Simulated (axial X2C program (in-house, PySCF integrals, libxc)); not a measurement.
**A run on HsSi⁻ that gave no curve**

A calculation with an in-house relativistic program for diatomic molecules was to scan the bond of HsSi⁻, spin-free and two-component.

The run was started with this input:
```json
{"zs": [108, 14], "q": -1, "bas": ["dyall-acv3z", "dyall-av3z"], "levels": ["PBE0", "HF", "BHandHLYP"], "cc": true, "r0": 2.5, "thr": -2.0, "nmax": 90, "npts": 10, "nst": 2, "ntry": 6}
```
```bash
python so2c.py task.json out
```

Keys: zs atomic numbers; q charge; bas basis sets; levels methods; cc coupled cluster on or off; r0 starting distance in Å; thr threshold in hartree for freezing inner shells (an s shell follows its p shell); nmax most natural virtual spinors; npts points on the curve; nst determinants followed; ntry starts of the search. HF also brings MP2.

Outcome:

No determinant converged under both Hamiltonians within the starts and the time share of the PBE0 search, so no state could be followed. This does not show that the molecule is unbound.
